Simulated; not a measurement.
Tuning the range parameter of LC-ωPBE so that −HOMO meets the ionisation energy; basis def2-SVP. System: AlMe2(NMe2) (C4H12AlN). The state is a singlet with charge 0. Geometry: PBE-D4/def2-SVP. The ionised state is a doublet.

Geometry of the singlet:

```csv
atom,x (Å),y (Å),z (Å)
Al1,0.3284,-0.8002,-0.1084
C2,-0.9470,-2.2707,-0.4222
H3,-1.6117,-2.0674,-1.2892
H4,-1.6117,-2.4353,0.4534
H5,-0.4268,-3.2303,-0.6228
C6,2.2882,-1.0008,-0.0289
H7,2.5926,-2.0679,-0.0482
H8,2.7190,-0.5496,0.8906
H9,2.7875,-0.5036,-0.8887
N10,-0.3523,0.8603,0.1202
C11,-1.7715,1.1567,0.1049
C12,0.4607,2.0409,0.3376
H13,-2.1176,1.6087,1.0678
H14,-2.3685,0.2371,-0.0635
H15,-2.0421,1.8843,-0.7004
H16,1.5401,1.7853,0.3448
H17,0.3050,2.8118,-0.4578
H18,0.2277,2.5405,1.3109
```

| ω (1/bohr) | HOMO (eV) | LUMO (eV) | vertical IE (eV) | HOMO + IE (eV) |
| --- | --- | --- | --- | --- |
| 0.1 | -6.23 | 0.79 | 7.89 | 1.66 |
| 0.2 | -7.34 | 1.64 | 7.95 | 0.61 |
| 0.3 | -8.13 | 2.07 | 8.03 | -0.10 |

Estimate the row for 0.15 bohr⁻¹.


```csv
ω (1/bohr),HOMO (eV),LUMO (eV),vertical IE (eV),HOMO + IE (eV)
0.15,-6.84,1.28,7.92,1.08
```

Where does the tuning condition hold?

Near ω = 0.29 bohr⁻¹, by linear interpolation.

Run times: 8 timed runs behind this (inputs of 18 atoms) needed 2.5 to 14 s of wall time each (median 3.8 s), on 2 threads of AMD EPYC 7R13. Launch command: `dft run in.yaml --threads 2 --pin off --events-out ev --progress --plain --max-ram 32768MiB --backend cpu`. The hosts were shared, and the program was a development build.
